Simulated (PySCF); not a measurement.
CH6BPS.
Atom-mapped SMILES: `[CH3:1][S:2][BH:3][PH2:4]` (hydrogens: H5, H6, H7 on C1; H8 on B3; H9, H10 on P4)

The calculation used EOM-IP-CCSD/aug-cc-pVDZ in PySCF, restricted Hartree–Fock reference, frozen core, non-relativistic, gas phase, PBE0-D3(BJ)/def2-SVP geometry.

Hartree–Fock orbital energies give these Koopmans values (eV): HOMO 9.70, HOMO-1 10.61, HOMO-2 11.78, HOMO-3 12.84, HOMO-4 14.07, HOMO-5 14.37, HOMO-6 16.26, HOMO-7 16.42.

**Question.** What vertical ionisation energies does EOM-IP-CCSD give?

**Answer.** 
```
leading hole (HF orbital)  Koopmans (eV)  EOM-IP-CCSD (eV)  change (eV)  one-hole share
                     HOMO           9.70              9.23        -0.47            0.95
                   HOMO-1          10.61             10.07        -0.54            0.95
                   HOMO-2          11.78             11.06        -0.72            0.95
                   HOMO-3          12.84             11.87        -0.97            0.95
                   HOMO-4          14.07             13.10        -0.97            0.94
                   HOMO-5          14.37             13.47        -0.90            0.94
                   HOMO-6          16.26             15.02        -1.24            0.94
                   HOMO-7          16.42             15.18        -1.24            0.94
```

**Question.** Does the order of the lines follow the orbital energies?

**Answer.** Yes, no two lines change places. The corrections run from -1.24 to -0.47 eV, with a mean of -0.88 eV over the 8 lines; no line lies above its Koopmans value.

**Question.** At what kinetic energies would He I light (21.22 eV) eject these electrons?

**Answer.** 11.99 eV (HOMO), 11.15 eV (HOMO-1), 10.16 eV (HOMO-2), 9.35 eV (HOMO-3), 8.12 eV (HOMO-4), 7.75 eV (HOMO-5), 6.20 eV (HOMO-6), 6.04 eV (HOMO-7).

**Question.** What total energy has the lowest final state, and which wavelength reaches it?

**Answer.** E(CCSD) + ionisation energy = -804.91772 + 0.33935 = -804.57837 Eh, at the geometry of the initial state. The threshold wavelength is 1239.84 eV nm/9.23 eV = 134.3 nm.

One root was sought for each valence orbital with −ε under 21 eV, eight at most, so deeper holes and satellites are missing; no vibrational structure.

Shape of the structure used: `[CH3:1][S:2][BH:3][PH2:4]`: C1–S2–B3–P4 6°, H–P4–B3–S2 -146°, H–P4–B3–S2 -47°.

One conformer stands for the species.

The PySCF run behind this (10 atoms in its input) needed 3.2 min of wall time on one thread (processor not recorded).
